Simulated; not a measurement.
Program: an electronic-structure code.

input.yaml

```yaml
accuracy: low
crystal:
  lattice:
    - [8.772053, 0.0, 0.0]
    - [0.0, 8.772053, 0.0]
    - [0.0, 0.0, 8.772053]
  atoms:
    - { symbol: Cl, position: [0.14485346, 0.05895702, -0.12395832] }
    - { symbol: Cl, position: [0.12752947, 0.21289704, 0.05247227] }
    - { symbol: Cl, position: [0.81617705, 0.48285298, 0.04080592] }
    - { symbol: Cl, position: [0.79560763, 0.48490212, 0.26545515] }
    - { symbol: Cl, position: [-0.01644809, 0.12374393, 0.52036098] }
    - { symbol: Cl, position: [0.2146308, 0.12732974, 0.48284306] }
    - { symbol: Cl, position: [0.5822551, 1.01100778, 0.78481034] }
    - { symbol: Cl, position: [0.5427722, 0.78845136, 0.77374198] }
    - { symbol: Cl, position: [0.4521937, 0.57346947, 0.46527768] }
    - { symbol: Cl, position: [0.32897286, 0.7641677, 0.4144379] }
    - { symbol: Cl, position: [0.99404854, 0.82948496, 0.74559617] }
    - { symbol: Cl, position: [0.91011361, 0.71202792, 0.56353609] }
    - { symbol: Cl, position: [0.38437581, 0.47765535, 0.89081017] }
    - { symbol: Cl, position: [0.22462044, 0.57508504, 1.02294463] }
    - { symbol: Cl, position: [0.54330658, 0.04650596, 0.11353314] }
    - { symbol: Cl, position: [0.56494451, 0.08446946, 0.33993536] }
    - { symbol: Cl, position: [0.68550517, 0.35999088, 0.77899553] }
    - { symbol: Cl, position: [0.69085139, 0.34104695, 0.54826117] }
    - { symbol: Cl, position: [0.85106663, 0.90064797, 0.14445579] }
    - { symbol: Cl, position: [1.06336268, 0.83150492, 0.20395637] }
basis:
  ecutwfc: 420.0
kpoints:
  mp_grid: { grid: [1, 1, 1] }
hamiltonian:
  xc: pbe
  dispersion: d3bj
scf:
  occupations: { method: fermi_dirac, width: 0.05 }
  lower_state_search: "off"
  max_iter: 51
md:
  timestep: 2
  n_steps: 25
  ensemble: nvt_langevin
  temperature: 250.0
  initial_velocities: maxwell_boltzmann
  seed: 395254
  friction: 0.05
  pressure: 1.0
  fix_cell: [shape]
  temperature_schedule: [{ n_steps: 500, end_temperature: 100.0 }]
```

Run as:

```bash
$ dft run input.yaml --threads 1 --pin off --max-ram 3072MiB --backend cpu --events-out ev --progress --plain --runs-dir out
```

Q: Does this input run?

A: The program refused the input.

```
Error: 2 input errors — fix all and re-run
  1. invalid value for `md.pressure`: only applies to ensemble: npt_langevin — drop it or switch ensemble
  2. invalid value for `md.fix_cell`: only applies to ensemble: npt_langevin — drop it or switch ensemble
```

Time and hardware: the PBE-D3(BJ) dynamics run behind this (20 atoms in its input) lasted 0.03 s of wall time on one thread of Arm Neoverse V1. The host was shared, so the time is rough. The program was a development build.
